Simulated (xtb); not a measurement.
Intended: CH₅AsGa (SMILES [CH3][Ga+][AsH2]), charge +1, singlet, geometry from GFN2-xTB (such geometries of metal compounds can be far from the true shape), atoms displaced at random by about 0.06 Å a coordinate, GFN2-xTB (xtb).

Input for xtb:
```
$ xtb mol.xyz --gfn 2 --chrg 1 --uhf 0 --ohess --iterations 3 --json

# file mol.xyz
8

Ga    -0.18059502     0.83035036    -0.62646404
C     -0.85887196     2.33801452    -1.73210237
H     -1.71424586     2.71596941    -1.21466231
H     -1.16198666     1.88336825    -2.77478574
H      0.11280604     3.03684584    -1.84353468
As     0.51210585    -1.22650732     0.97448781
H     -0.49068991    -2.22196297     0.16064739
H     -0.74103582    -0.81992841     1.78915855
```

The log (banner, timings and long lists left out):

```
          :  -> wf. convergence          0.1000000E-03 e    :
          :  Broyden damping             0.4000000          :
          :  net charge                          1          :
          :  unpaired electrons                  0          :
          ...................................................

 iter      E             dE          RMSdq      gap      omega  full diag
   1     -7.8348216 -0.783482E+01  0.181E+01    2.33       0.0  T
   2     -7.8178758  0.169458E-01  0.128E+01    2.59       1.0  T
   3     -7.2919083  0.525967E+00  0.129E+01    3.54       1.0  T

   *** convergence criteria cannot be satisfied within 3 iterations ***

         #    Occupation            Energy/Eh            Energy/eV
      -------------------------------------------------------------
         1        2.0000           -0.8839419             -24.0533
         2        2.0000           -0.7140912             -19.4314
         3        2.0000           -0.6657846             -18.1169
         4        2.0000           -0.6620750             -18.0160
         5        2.0000           -0.6550037             -17.8236
         6        2.0000           -0.5916443             -16.0995
         7        2.0000           -0.5831144             -15.8674
ERROR STOP

Error termination. Backtrace:
         8        2.0000           -0.5743557             -15.6290 (HOMO)
         9                         -0.4441421             -12.0857 (LUMO)
        10                         -0.4199093             -11.4263
        11                         -0.3506711              -9.5422
        12                         -0.3482507              -9.4764
        13                         -0.2801030              -7.6220
       ...                                ...                  ...
        27                          1.0326119              28.0988
      -------------------------------------------------------------
                  HL-Gap            0.1302136 Eh            3.5433 eV
             Fermi-level           -0.5092489 Eh          -13.8574 eV

########################################################################
[ERROR] Program stopped due to fatal error
-3- Single point calculation terminated
-2- xtb_calculator_singlepoint: Electronic structure method terminated
-1- scf: Self consistent charge iterator did not converge
########################################################################

abnormal termination of xtb
```

Problem. Why isn't this the intended calculation, and what should change?

Solution. --iterations 3 is too few SCF cycles. The run doesn't converge: `-1- scf: Self consistent charge iterator did not converge`. Mend: leave the default.
```diff
-$ xtb mol.xyz --gfn 2 --chrg 1 --uhf 0 --ohess --iterations 3 --json
+$ xtb mol.xyz --gfn 2 --chrg 1 --uhf 0 --ohess --json
```
The mended run converges to -7.81920 Eh.
